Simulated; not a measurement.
Question: Isoelectronic series with 87 electrons, each ion in its NIST ground configuration. All-electron calculation, Dirac Kohn-Sham, LDA (Slater exchange, Perdew-Wang correlation), spin-unpolarised, spherical densities, point nucleus; open shells fill j = l - 1/2 first. Program: a radial shooting solver on a logarithmic mesh with Libxc functionals. Total energies (hartree) and orbital eigenvalues (eV):

ion    configuration  E (hartree)      6s1/2      5d5/2      5d3/2      5p3/2
Fr          [Rn] 7s1  -24316.1496   -28.4928   -55.3142   -60.3058  -133.7718
Ra+         [Rn] 7s1  -25037.1790   -40.6869   -72.3572   -77.9368  -154.7400
Ac2+        [Rn] 7s1  -25772.2616   -54.6001   -91.4243   -97.6334  -177.7959
Th3+        [Rn] 5f1  -26521.7132   -65.1089  -105.6719  -112.4888  -195.8020
Pa4+        [Rn] 5f1  -27285.7378   -81.3092  -127.2014  -134.7158  -221.3713
U5+         [Rn] 5f1  -28064.4685   -98.8683  -150.3934  -158.6530  -248.6804
Np6+        [Rn] 5f1  -28858.1398  -117.6783  -175.0958  -184.1492  -277.5732
Pu7+    [Hg] 5f3 6p4  -29666.4241  -133.2894  -193.1930  -202.9022  -299.1889
Am8+    [Hg] 5f3 6p4  -30491.0470  -154.0290  -219.9294  -230.5083  -330.1920
Cm9+    [Hg] 5f5 6p2  -31331.2299  -170.8830  -239.0830  -250.3709  -352.9045
Bk10+   [Hg] 5f5 6p2  -32188.0572  -193.5441  -267.8645  -280.1057  -386.0542
Cf11+   [Hg] 5f5 6p2  -33061.3276  -217.3679  -298.0047  -311.2558  -420.6470
Es12+   [Hg] 5f5 6p2  -33951.3855  -242.3389  -329.4642  -343.7834  -456.6426
Fm13+   [Hg] 5f5 6p2  -34858.5982  -268.4485  -362.2120  -377.6591  -494.0095
Md14+   [Hg] 5f6 6p1  -35783.0293  -293.3863  -391.9222  -408.4214  -528.0067
No15+       [Hg] 5f7  -36725.4726  -319.3122  -422.7252  -440.3325  -563.1876

Estimate the row of Lr16+ ([Hg] 5f7).

Answer: E (hartree) -37686.8483; 6s1/2 -348.5981; 5d5/2 -458.8319; 5d3/2 -477.7374; 5p3/2 -604.1409.

Cost: 17 timed runs behind this needed 0.18 to 0.2 s of wall time each (median 0.19 s), on one thread (processor not recorded).
